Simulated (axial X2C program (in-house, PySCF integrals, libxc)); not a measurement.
Low determinants of RfS at the PBE0 level, with spin–orbit coupling

Calculated with an in-house all-electron X2C program for linear molecules (integrals from PySCF). Two-component (2c) means X2C with spin–orbit coupling and atomic mean-field two-electron Coulomb and Gaunt terms. Basis: Rf dyall-cv3z [15s16p12d9f4g], S dyall-av3z [9s8p3d2f] (cores contracted in-house); Gaussian nuclei, density fitting, unrestricted open shells. Masses: Rf 267 u (mass number), S 31.972 u.

Search at 2.222 Å (vertical energies from the lowest determinant):

```tsv
ΔE (eV)	state	electrons beyond evenly filled partner blocks	electrons in ±ω = 1/2, 3/2, 5/2, 7/2
0.00	Ω = 0	none	68 34 14 4
1.14	Ω = 1	ω = -1/2, ω = 3/2	67 35 14 4
1.72	Ω = 2	ω = 1/2, ω = 3/2	67 35 14 4
1.80	Ω = 3	ω = 1/2, ω = 5/2	67 34 15 4
1.95	Ω = 1	2 × ω = 1/2	68 34 14 4
2.46	Ω = 2	ω = -1/2, ω = 5/2	67 34 15 4
3.10	Ω = 3	2 × ω = 3/2	68 34 14 4
```

Lowest determinant, Ω = 0 (closed shell): Re = 2.218 Å, ωe = 508.6 cm⁻¹.

The determinant in row 2 of the search, Ω = 1 (⟨Sz⟩ = -0.97, ⟨Lz⟩ = 1.97 at PBE0), was followed along the bond at PBE0; measured from the minimum of the lowest determinant it gives:

Te = 1.138 eV (9176 cm⁻¹), Re = 2.239 Å, ωe = 476.9 cm⁻¹.

The determinant in row 3 of the search, Ω = 2 (⟨Sz⟩ = 0.05, ⟨Lz⟩ = 1.95 at PBE0), was followed along the bond at PBE0; measured from the minimum of the lowest determinant it gives:

Te = 1.714 eV (13822 cm⁻¹), Re = 2.253 Å, ωe = 456.7 cm⁻¹.

Compare the bond of the determinant in row 2 with that of the lowest one.

At PBE0 its Re is 0.021 Å longer and its force constant, which goes as ωe², is 0.88 times that of the lowest determinant. T0 ≈ Te + Δωe/2 = 9176 + (-16) = 9160 cm⁻¹.

The search compares states at one distance, so a state with another bond length can lie lower; it is not exhaustive and yields mostly the lowest determinant of each block pattern, so other components and higher states of one pattern are missing. These are energies of single determinants, not of spin-adapted states; PBE0 term energies can be off by some tenths of an eV, and the functional has no current term. Open-shell Ω = 0 determinants with evenly filled partner blocks cannot be reached by this program, so the Ω shown need not be the lowest component.

Time and hardware: 4 timed runs behind this (inputs of 2 atoms) took 22 s to 1.9 min of wall time each, on 2 threads of Intel Xeon Platinum 8375C (Ice Lake). The hosts were shared, so the times are rough.
